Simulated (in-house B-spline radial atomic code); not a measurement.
# Ionising Mt VIII (Mt7+) with different functionals

Computed with a radial B-spline atomic code at the basis-set limit: scalar-relativistic (spin-free X2C) Hamiltonian, Fermi nucleus of rms radius 6.01962 fm, spin-polarised at highest spin, spherical fractional occupations for the functionals, and exact exchange of hybrids averaged over the configuration. The ionisation energy is the difference of two self-consistent energies, [Rn] 5f14 6d2 → [Rn] 5f14 6d1, without Breit or QED terms; ε is the level of the shell that loses the electron (its least bound occupied spin orbital). There is no spin-orbit coupling in this Hamiltonian.

| method | rung | ΔSCF (eV) | -ε(6d) (eV) |
| --- | --- | --- | --- |
| PBE0 | global hybrid | 93.85 | 88.72 |
| B3LYP | global hybrid | 93.94 | 88.38 |
| TPSSh | global hybrid | 93.68 | 87.48 |
| M06-2X | global hybrid | 93.99 | 90.98 |
| BHandHLYP | global hybrid | 93.75 | 90.39 |
| r2SCAN0 | global hybrid | 93.79 | 88.76 |
| B97-1 | global hybrid | 93.62 | 88.19 |
| HSE06 | range-separated hybrid | 93.80 | 88.25 |
| wB97X | range-separated hybrid | 93.30 | 90.87 |
| CAM-B3LYP | range-separated hybrid | 93.92 | 90.24 |
| LC-wPBE | range-separated hybrid | 93.80 | 91.67 |

**Question.** Among the functionals, which spreads more, the ΔSCF values or the orbital energies?

**Answer.** The orbital energies: ΔSCF values span about 0.69 eV and the orbital energies 4.19 eV; here energy differences depend much less on the functional than eigenvalues do.

**Question.** How do they compare with the NIST value?

**Answer.** NIST lists 94 eV ± 2.1 (tabulated theory, ground level to ground level). Errors run from -0.70 to -0.01 eV; all lie within about twice that uncertainty, so the table can't rank the methods.

Cost: 11 timed runs behind this took 1.1 to 6.6 s of wall time each (median 1.7 s), on one thread (processor not recorded).
